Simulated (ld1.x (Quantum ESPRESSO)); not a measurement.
# revPBE PAW dataset for cobalt, non-relativistic all-electron reference.

Input for ld1.x (Quantum ESPRESSO) 7.5:

```
&input
   title='Co', zed=27., rel=0, dft='REVPBE', iswitch=3,
   config='[Ar] 3d7 4s2 4p0 4f-2',
   nld=4, rlderiv=2.05, eminld=-7.0, emaxld=5.0, deld=0.02
 /
 &inputp
   pseudotype=3, lpaw=.true., tm=.true., lloc=-2, rcloc=1.40,
   nlcc=.true., new_core_ps=.true., rcore=0.80,
   which_augfun='GAUSS', rmatch_augfun=1.20,
   file_pseudopw='Co.UPF', file_wfcaegen='ae.wfc', file_wfcncgen='nc.wfc', file_beta='beta', file_chi='chi', file_wfcusgen='us.wfc'
 /
7
4S  1  0   2.00   0.00  1.65  1.90  0.0
4S  1  0   0.00   0.85  1.65  1.90  0.0
3P  2  1   6.00   0.00  1.35  1.55  0.0
4P  3  1   0.00   0.00  1.35  1.55  0.0
3D  3  2   7.00   0.00  1.60  1.90  0.0
3D  3  2   0.00   0.15  1.60  1.90  0.0
4F  4  3  -2.00  -0.15  1.65  1.85  0.0
 &test
   configts(1)='3p6 3d7 4s2 4p0'
 /
```

Command:

```bash
ld1.x < Co.in > Co.out
```

The program printed (shortened: banner, matrices, multipoles, cross overlaps and the repeated all-electron block are left out):

```
[... start of the log left out ...]

     Computing logarithmic derivative in   2.06047

       Warning: n=1, l=0 expected 0 nodes, found 1
       Setting wfc to zero for this iteration
       (This warning will only be printed once per wavefunction)

       Zero norm: self consistency problem; state:  3 (l=  0, j=0.0)

       Warning: n=2, l=1 expected 0 nodes, found 1
       Setting wfc to zero for this iteration
       (This warning will only be printed once per wavefunction)

       Zero norm: self consistency problem; state:  1 (l=  1, j=0.0)

       Warning: n=3, l=2 expected 0 nodes, found 1
       Setting wfc to zero for this iteration
       (This warning will only be printed once per wavefunction)

       Zero norm: self consistency problem; state:  3 (l=  0, j=0.0)
       Zero norm: self consistency problem; state:  1 (l=  1, j=0.0)
       Zero norm: self consistency problem; state:  3 (l=  0, j=0.0)
       Zero norm: self consistency problem; state:  1 (l=  1, j=0.0)
       Zero norm: self consistency problem; state:  2 (l=  2, j=0.0)
       Zero norm: self consistency problem; state:  3 (l=  0, j=0.0)
       Zero norm: self consistency problem; state:  2 (l=  2, j=0.0)
       Zero norm: self consistency problem; state:  3 (l=  0, j=0.0)
       Zero norm: self consistency problem; state:  1 (l=  1, j=0.0)
       Zero norm: self consistency problem; state:  2 (l=  2, j=0.0)

 %%%%%%%%%%%%%%%%%%%%%%%%%%%%%%%%%%%%%%%%%%%%%%%%%%%%%%%%%%%%%%%%%%%%%%%%%%%%%%
     Error in routine new_paw_hamiltonian (1):
     negative rho
 %%%%%%%%%%%%%%%%%%%%%%%%%%%%%%%%%%%%%%%%%%%%%%%%%%%%%%%%%%%%%%%%%%%%%%%%%%%%%%

     stopping ...
```

The run stopped because the pseudo-density turned negative during the self-consistent test, most likely because a state had been found with a wrong node count and its wave set to zero before.

The run took about 1.3 s on one core of a shared server CPU.
